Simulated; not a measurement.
# Relative stability

The two ends of one reaction step of CH₅AlClN, closed shell (PBE0-D4/def2-TZVP).

A:

Al1  (-1.868, 1.158, -0.138)
N2  (-0.405, -0.509, -0.283)
C3  (0.716, -0.302, 0.642)
H4  (-0.072, -0.497, -1.243)
Cl5  (-0.511, 2.251, -1.513)
H6  (-0.847, -1.406, -0.115)
H7  (1.208, 0.636, 0.385)
H8  (0.331, -0.220, 1.661)
H9  (1.448, -1.112, 0.605)
(Å)

B:

```
atom    x (Å)    y (Å)    z (Å)
 Al1  -1.0556   0.4419  -1.1433
  N2  -0.2105  -0.5721   0.0171
  C3   0.8825  -0.2399   0.9078
  H4  -2.2283  -0.1227  -2.0228
 Cl5  -0.4404   2.4428  -1.3140
  H6  -0.4966  -1.5361   0.1088
  H7   1.1598   0.8079   0.7783
  H8   0.6133  -0.3795   1.9609
  H9   1.7757  -0.8422   0.7071
```

Computed with an electronic-structure code (basis: def2-TZVPP); correlated methods freeze the cores. B3LYP uses VWN-RPA correlation.

Q: Which structure is lower at CCSD(T), and by how much? (To be estimated.)

A: Computed: B, by 86.8 kJ/mol (electronic energy, against the other). By their contacts, A is CH₅AlClN ([CH3][NH2][Al][Cl]) and B is CH₅AlClN ([CH3][NH][AlH][Cl]).

All methods give the same order:

| method | E(B) − E(A) (kJ/mol) |
| --- | --- |
| SPW92 | -72.8 |
| PBE-D4 | -72.6 |
| BLYP-D4 | -76.2 |
| r2SCAN-D4 | -99.6 |
| B97M-V | -100.2 |
| PBE0-D4 | -80.2 |
| B3LYP-D4 | -83.3 |
| r2SCAN0-D4 | -97.9 |
| BHLYP-D4 | -91.1 |
| CAM-B3LYP-D4 | -93.1 |
| wB97X-V | -97.3 |
| wB97M-V | -81.2 |
| B2PLYP | -92.6 |
| PBE-QIDH | -93.5 |
| RPA on PBE | -79.9 |
| HF | -102.2 |
| MP2 | -99.2 |
| CCSD | -88.5 |
| CCSD(T) | -86.8 |

T1 diagnostic: at most 0.011. The restricted Hartree–Fock reference is unstable towards an unrestricted one at one or more of these structures.

Labels in which every atom is bracketed show which atoms are joined, not bond orders.

For scale, one of the runs: CCSD(T)/def2-TZVPP, 216 basis functions, launched by `dft run in.yaml --threads 4 --pin off --events-out ev --progress --plain --max-ram 9574MiB`. Time: 62 s of wall clock on 4 CPU threads of an Intel Xeon; the host was shared. Peak host memory: 3 GiB.
